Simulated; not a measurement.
Start from `[F][Ga]([F])[Br]` and change one atom or group to get `C[O][Ga]([F])[F]`.

PBE0-D4/def2-TZVP geometries, multiplicity 1. Each molecule was computed in one conformer, which needn't be the lowest.

Scalar relativity is left out up to krypton. Spin–orbit coupling is left out; it splits and shifts lone-pair levels of the heavy atoms by tenths of an eV.

| property | `[F][Ga]([F])[Br]` |
| --- | --- |
| HOMO energy (ωB97M-V/def2-TZVPP) / eV | -11.67 |
| HOMO–LUMO gap (PBE0/def2-TZVPP) / eV | 7.22 |
| LUMO energy (PBE0/def2-TZVPP) / eV | -2.21 |
| LUMO energy (PBE/def2-TZVPP) / eV | -3.17 |
| HOMO–LUMO gap (ωB97M-V/def2-TZVPP) / eV | 11.42 |
| size of the dipole moment (B3LYP/def2-TZVPP) / D | 1.43 |

What does the change do to each property? (Best estimate.)

Computed: 
```csv
property,`C[O][Ga]([F])[F]`,shift
HOMO energy (ωB97M-V/def2-TZVPP) / eV,-11.15,0.52
HOMO–LUMO gap (PBE0/def2-TZVPP) / eV,7.07,-0.15
LUMO energy (PBE0/def2-TZVPP) / eV,-1.68,0.53
LUMO energy (PBE/def2-TZVPP) / eV,-2.68,0.49
HOMO–LUMO gap (ωB97M-V/def2-TZVPP) / eV,11.41,-0.01
size of the dipole moment (B3LYP/def2-TZVPP) / D,2.29,0.86
```

With PBE0 the HOMO rises by 0.68 eV and the LUMO rises by 0.53 eV, so the gap narrows by about 0.15 eV. PBE moves the HOMO by 0.89 eV and ωB97M-V by 0.52 eV. The zero-point energy changes by 107.4 kJ/mol with +12 modes. Dipoles are sizes alone; their direction can turn.

B3LYP here is the variant with VWN-RPA as its local correlation; programs differ in this.

Positive LUMOs are unbound, so they and the gaps depend on the basis.

Wall-clock times of runs on species here (4 to 8 atoms): PBE0-D4/def2-TZVPP single point (2 runs), 2.2 to 7 s each; B97M-V/def2-TZVPP single point (2 runs), 4.7 to 15 s each; wB97M-V/def2-TZVPP single point (2 runs), 7.5 to 22 s each; PBE0-D4/def2-TZVP relaxation (2 runs), 19 s to 2 min each; PBE0-D4/def2-TZVP vibrational analysis (2 runs), 22 s to 5.2 min each. They ran on 2 to 4 threads (processor not recorded). The program was a development build.
